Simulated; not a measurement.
All-electron atom: Cf3+ in [Rn] 5f9.

Method: Dirac Kohn-Sham, BLYP, spin-unpolarised, spherical densities, finite nucleus; open shells are shared between the two j in proportion to 2j + 1; Fermi nuclear charge, rms radius 5.84 fm (estimated from 0.836 A^(1/3) + 0.57 fm); computed with a radial shooting solver on a logarithmic mesh with Libxc functionals.

Energy parts (hartree):
| part | energy |
|---|---|
| total | -33075.3372 |
| kinetic | 41983.5562 |
| electron-nucleus | -86643.3395 |
| Hartree | 12124.1925 |
| exchange-correlation | -539.7464 |

Orbitals (lengths in bohr, moments of r in powers of bohr; <r^-3> diverges for s and p1/2; r(max) is where P^2 peaks):
| orbital | occ. | eigenvalue (hartree) | <r^-3> | <r> | r(max) | <r^4> |
|---|---|---|---|---|---|---|
| 1s1/2 | 2 | -4966.553 | - | 0.01240 | 0.007213 | 1.392e-07 |
| 2s1/2 | 2 | -951.4607 | - | 0.05116 | 0.04398 | 0.00001824 |
| 2p1/2 | 2 | -920.8794 | - | 0.04100 | 0.03075 | 0.00001018 |
| 2p3/2 | 4 | -727.3219 | 44580 | 0.05208 | 0.04049 | 0.00002156 |
| 3s1/2 | 2 | -245.7378 | - | 0.1336 | 0.1246 | 0.0006474 |
| 3p1/2 | 2 | -231.4678 | - | 0.1249 | 0.1148 | 0.0005407 |
| 3p3/2 | 4 | -186.1358 | 11370 | 0.1448 | 0.1340 | 0.0009323 |
| 3d3/2 | 4 | -163.5282 | 2037 | 0.1244 | 0.1025 | 0.0005800 |
| 3d5/2 | 6 | -154.6834 | 1507 | 0.1301 | 0.1075 | 0.0006748 |
| 4s1/2 | 2 | -65.61969 | - | 0.2887 | 0.2764 | 0.01273 |
| 4p1/2 | 2 | -59.00093 | - | 0.2858 | 0.2716 | 0.01271 |
| 4p3/2 | 4 | -46.80896 | 3107 | 0.3240 | 0.3081 | 0.02065 |
| 4d3/2 | 4 | -36.30007 | 529.8 | 0.3182 | 0.2948 | 0.02086 |
| 4d5/2 | 6 | -34.11183 | 380.3 | 0.3293 | 0.3050 | 0.02374 |
| 4f5/2 | 6 | -20.26565 | 97.61 | 0.3132 | 0.2556 | 0.02274 |
| 4f7/2 | 8 | -19.66591 | 90.54 | 0.3185 | 0.2600 | 0.02418 |
| 5s1/2 | 2 | -15.76828 | - | 0.5899 | 0.5647 | 0.2117 |
| 5p1/2 | 2 | -13.06358 | - | 0.6085 | 0.5770 | 0.2461 |
| 5p3/2 | 4 | -9.95831 | 787.3 | 0.6890 | 0.6502 | 0.4045 |
| 5d3/2 | 4 | -5.98415 | 114.4 | 0.7566 | 0.6910 | 0.6342 |
| 5d5/2 | 6 | -5.52140 | 80.61 | 0.7842 | 0.7142 | 0.7339 |
| 5f5/2 | 3.85714 | -1.22555 | 10.96 | 1.113 | 0.8576 | 4.543 |
| 5f7/2 | 5.14286 | -1.16164 | 9.859 | 1.145 | 0.8750 | 5.190 |
| 6s1/2 | 2 | -3.08418 | - | 1.291 | 1.184 | 4.959 |
| 6p1/2 | 2 | -2.27113 | - | 1.429 | 1.281 | 7.743 |
| 6p3/2 | 4 | -1.76222 | 121.7 | 1.670 | 1.484 | 14.53 |

The highest occupied level is 5f7/2 at -31.610 eV. The density falls to 0.001 e/bohr^3 at r = 3.41 bohr.

The calculation behind this needed 0.15 s of wall time on one thread (processor not recorded).
